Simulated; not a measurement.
C2H5AlO2 can be A, `C[O][Al]1[CH2][O]1`, or B, `C=[CH][Al]([OH])[OH]`.

Program: an electronic-structure code. Geometries: PBE0-D4/def2-TZVP. ΔE: electronic, gas phase. CCSD(T)/CBS adds triple-zeta CCSD(T) − MP2 to the extrapolated MP2 energy (def2 sets, frozen cores). Functionals use def2-TZVPP. B3LYP here is the variant with VWN-RPA as its local correlation; programs differ in this. Each species was taken in one conformer, which may not be the lowest.

Problem. Which isomer does CCSD(T)/CBS put lower? Give the gap. (Best estimate.)

Solution. Computed: B, by 264.2 kJ/mol.

Problem. Give E(B) − E(A) in kJ/mol with B3LYP-D4, B2PLYP, CCSD/def2-TZVPP, MP2/def2-TZVPP, PBE0-D4, ωB97M-V, r2SCAN-D4. (An estimate is asked.)

Solution. Computed: B3LYP-D4 -254.3, B2PLYP -255.5, CCSD/def2-TZVPP -262.5, MP2/def2-TZVPP -261.4, PBE0-D4 -242.3, ωB97M-V -253.6, r2SCAN-D4 -245.9. None reverses the order clearly.

Largest T1 diagnostic: 0.014.

In def2-TZVPP, CCSD(T) changes the Hartree–Fock value by +16.9 kJ/mol (the triples alone add +1.9 kJ/mol) and MP2 changes it by +16.0 kJ/mol. From PBE to PBE0 (25 % exact exchange), in def2-TZVPP and without D4, E(B) − E(A) moves by −7.7 kJ/mol.

Wall times of runs on species here (10 atoms): PBE0-D4/def2-TZVPP single point (2 runs), 2.5 to 2.9 s each; CCSD(T)/def2-TZVPP single point (2 runs), 89 s to 1.9 min each. They ran on 4 threads of Arm Neoverse V1. The hosts were shared, so the times are rough. The program was a development build.
